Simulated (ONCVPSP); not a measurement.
**Wu-Cohen ONCV dataset for Rn, scalar-relativistic all-electron reference.**

Rn (Z = 86), optimised norm-conserving Vanderbilt (ONCV), made with ONCVPSP 4.0.1 (Wu-Cohen, scalar-relativistic). Core [Kr] 4d10 4f14, reference 5s2 5p6 5d10 6s2 6p5 (charge +1). Waves: 5s+6s: rc 1.40 bohr, ncon 4, nbas 7, qcut 8 1/bohr, 3 projectors, debl 3 Ha; 5p+6p: rc 1.35 bohr, ncon 5, nbas 9, qcut 11.4 1/bohr, 2 projectors; 5d: rc 1.10 bohr, ncon 4, nbas 9, qcut 9.7 1/bohr, 2 projectors, debl 2.6 Ha. Local part: polynomial inside 1.10 bohr (lpopt 4, dvloc0 4 Ha). Core correction: none.

All-electron outer shells of the reference configuration (Wu-Cohen, scalar-relativistic, ld1.x):

| shell | level (eV) | outermost node (bohr) | outermost maximum (bohr) |
| --- | --- | --- | --- |
| 4d | -528.72 | 0.18 | 0.36 |
| 4f | -226.15 | – | 0.32 |
| 5s | -211.08 | 0.42 | 0.72 |
| 5p | -137.16 | 0.45 | 0.81 |
| 5d | -55.60 | 0.48 | 0.94 |
| 6s | -30.86 | 0.90 | 1.64 |
| 6p | -15.99 | 1.04 | 2.03 |

Calculated quality:

| Property | Result |
| --- | --- |
| Cutoffs needed | 49 Ha and 72 Ha (the cutoffs (Ha) at which the residual kinetic energy of the hardest occupied pseudo-wave falls to 1 and 0.1 mHa per electron) |
| Ghost test | no bound ghost flagged; GHOST(+) flagged for s at 566.8 eV |
| Largest excitation error | -25 meV (all-electron minus pseudo) for 5s2 5p6 5d10 6s2 6p3, out of 4 test configurations |

Generation and tests took about 4.1 s on one core of a shared server CPU.
